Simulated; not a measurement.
Results of a calculation; reference values are marked as such.
Neutral francium, 87 electrons, occupied as [Rn] 7s0.5 6d0.5 (fractional occupations, a model configuration). Code: a radial shooting solver on a logarithmic mesh with Libxc functionals. Model: Dirac Kohn-Sham, PBEsol, spin-unpolarised, spherical densities, finite nucleus; open shells fill j = l - 1/2 first; Fermi nuclear charge, rms radius 5.6951 fm.

Spin-orbit splittings of the eigenvalues, e(l+1/2) - e(l-1/2), with zeta = 2 splitting/(2l+1) and mean radii in bohr:

shell  occ.  splitting (eV)  zeta (eV)  <r> j=l-1/2  <r> j=l+1/2
2p        6            2907       1938      0.05012      0.05967
3p        6           659.6      439.7       0.1506       0.1679
3d       10           137.5      55.01       0.1453       0.1505
4p        6           167.0      111.3       0.3496       0.3851
4d       10           31.07      12.43       0.3851       0.3961
4f       14           7.620      2.177       0.3945       0.4002
5p        6           35.86      23.91       0.7891       0.8720
5d       10           4.974      1.990        1.017        1.050
6p        6           4.577      3.051        2.053        2.349
6d      0.5         0.07222    0.02889        6.954        7.676
7p        0          0.1907     0.1272        7.955        9.015

Run time: the run behind this took 0.29 s (wall time) on one thread (processor not recorded).
